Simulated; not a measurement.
Neutral rutherfordium, 104 electrons, occupied as [Rn] 5f14 6d2 7s2.

All-electron calculation, Dirac Kohn-Sham, LDA (Slater exchange, Perdew-Wang correlation), spin-unpolarised, spherical densities, finite nucleus; open shells are shared between the two j in proportion to 2j + 1; Fermi nuclear charge, rms radius 5.95 fm (estimated from 0.836 A^(1/3) + 0.57 fm). Program: a radial shooting solver on a logarithmic mesh with Libxc functionals.

Energy parts (eV):
total: -1052928.43
kinetic: 1396152.42
electron-nucleus: -2818169.31
Hartree: 385060.77
exchange-correlation: -15972.30

Orbitals (lengths in bohr, moments of r in powers of bohr):
orbital	occ.	eigenvalue (eV)	<r^4>
1s1/2	2	-157009.8	9.915e-08
2s1/2	2	-30804.80	0.00001252
2p1/2	2	-29904.51	6.801e-06
2p3/2	4	-22720.54	0.00001647
3s1/2	2	-8068.414	0.0004461
3p1/2	2	-7639.644	0.0003668
3p3/2	4	-5932.558	0.0006952
3d3/2	4	-5256.390	0.0004256
3d5/2	6	-4939.001	0.0005053
4s1/2	2	-2196.958	0.008565
4p1/2	2	-1993.358	0.008408
4p3/2	4	-1521.625	0.01473
4d3/2	4	-1200.786	0.01441
4d5/2	6	-1119.142	0.01663
4f5/2	6	-696.0526	0.01471
4f7/2	8	-672.8466	0.01573
5s1/2	2	-520.4327	0.1335
5p1/2	2	-433.6405	0.1508
5p3/2	4	-306.4201	0.2689
5d3/2	4	-179.5043	0.3953
5d5/2	6	-160.9331	0.4663
5f5/2	6	-18.8773	2.209
5f7/2	8	-15.8867	2.617
6s1/2	2	-76.7693	3.089
6p1/2	2	-49.7151	4.784
6p3/2	4	-29.2334	11.09
6d3/2	0.8	-2.9340	154.9
6d5/2	1.2	-2.0388	260.7
7s1/2	2	-6.0197	234.3

The highest occupied level is 6d5/2 at -2.039 eV. Summed over all electrons, <r^2> = 88.26 bohr^2, which gives a Langevin (diamagnetic) susceptibility term of -69.9 x 10^-6 cm^3/mol.

Timing: the calculation behind this took 0.18 s on one thread (processor not recorded).
